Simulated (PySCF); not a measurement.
## 29Si chemical shifts

PySCF 2.14 calculation with shieldings: GIAO PBE0/pcSseg-1 and geometry: GFN2-xTB; non-relativistic Hamiltonian, one conformer, averaged over atoms made equivalent by symmetry, fast rotation or ring inversion, no solvent model.

Shieldings were converted by a linear fit to measured shifts: 29Si (scatter 8.9 ppm rms, 25.8 ppm with the 6 outliers that the fit left out vs TMS, solution or neat liquid). A few per cent of atoms miss by over 2 rms, more outside the fitted compound classes.

Problem. Give the 29Si shifts of `C#CC1=C[Si@@](F)(C#C)[SiH2]1`, `C[Si@@H]1[SiH2]NC[SiH2][Si@@H]1P`, `C#C[C@@H]1C[C@H](C)[C@H]1[SiH2]C`, `F[C@@H]1CO[C@H](O[SiH3])O1`, `OC[C@H]1CC[SiH2]1`, `N#CC[C@H]1C[SiH2]C=CO1`, `[SiH3]C/C=N\c1ccco1`, `C[Si@H]([SiH2][SiH3])C(F)F`.

Solution. 
```tsv
compound	environment	δ (ppm)
[CH:1]#[C:2][C:3]1=[CH:4][Si@@:5]([F:6])([C:7]#[CH:8])[SiH2:9]1	Si5: silicon bonded to 2 C, F, Si, in a 4-membered ring	-11.5
[CH:1]#[C:2][C:3]1=[CH:4][Si@@:5]([F:6])([C:7]#[CH:8])[SiH2:9]1	Si9: silicon bonded to C, Si, 2 H, in a 4-membered ring	-27.7
[CH3:1][Si@@H:2]1[SiH2:3][NH:4][CH2:5][SiH2:6][Si@@H:7]1[PH2:8]	Si3: silicon bonded to N, Si, 2 H, in a 6-membered ring	-44.5
[CH3:1][Si@@H:2]1[SiH2:3][NH:4][CH2:5][SiH2:6][Si@@H:7]1[PH2:8]	Si6: silicon bonded to C, Si, 2 H, in a 6-membered ring	-72.6
[CH3:1][Si@@H:2]1[SiH2:3][NH:4][CH2:5][SiH2:6][Si@@H:7]1[PH2:8]	Si2: silicon bonded to C, 2 Si, H, in a 6-membered ring	-83.6
[CH3:1][Si@@H:2]1[SiH2:3][NH:4][CH2:5][SiH2:6][Si@@H:7]1[PH2:8]	Si7: silicon bonded to P, 2 Si, H, in a 6-membered ring	-88.5
C#C[C@@H]1C[C@H](C)[C@H]1[SiH2]C	silicon bonded to 2 C, 2 H	-37.2
F[C@@H]1CO[C@H](O[SiH3])O1	silicon bonded to O, 3 H	-40.2
OC[C@H]1CC[SiH2]1	silicon bonded to 2 C, 2 H, in a 4-membered ring	-32.6
N#CC[C@H]1C[SiH2]C=CO1	silicon bonded to 2 C, 2 H, in a 6-membered ring	-61.2
[SiH3]C/C=N\c1ccco1	silicon bonded to C, 3 H	-62.0
[CH3:1][Si@H:2]([SiH2:3][SiH3:4])[CH:5]([F:6])[F:7]	Si2: silicon bonded to 2 C, Si, H	-38.2
[CH3:1][Si@H:2]([SiH2:3][SiH3:4])[CH:5]([F:6])[F:7]	Si4: silicon bonded to Si, 3 H	-100.0
[CH3:1][Si@H:2]([SiH2:3][SiH3:4])[CH:5]([F:6])[F:7]	Si3: silicon bonded to 2 Si, 2 H	-116.0
```

Problem. Match the shifts -36.2, -63.3, -120.8 ppm to `CC(=O)/C(=C/C#N)C[SiH3]`, `N#C[C@@H]1[C@@H]2C[SiH2][C@H]1CO2`, `C=C(C)[C@@]1(C2CC2)C[SiH2]1`.

Solution. -36.2: N#C[C@@H]1[C@@H]2C[SiH2][C@H]1CO2 (silicon bonded to 2 C, 2 H, in a 5-membered ring); -63.3: CC(=O)/C(=C/C#N)C[SiH3] (silicon bonded to C, 3 H); -120.8: C=C(C)[C@@]1(C2CC2)C[SiH2]1 (silicon bonded to 2 C, 2 H, in a 3-membered ring).

Time and hardware: 11 timed runs behind this (PBE0/pcSseg-1 NMR shielding; inputs of 14 to 23 atoms) took 24 s to 1.7 min of wall time each (median 56 s), on one thread of various Arm Neoverse and Intel Xeon processors. The hosts were shared with other jobs.
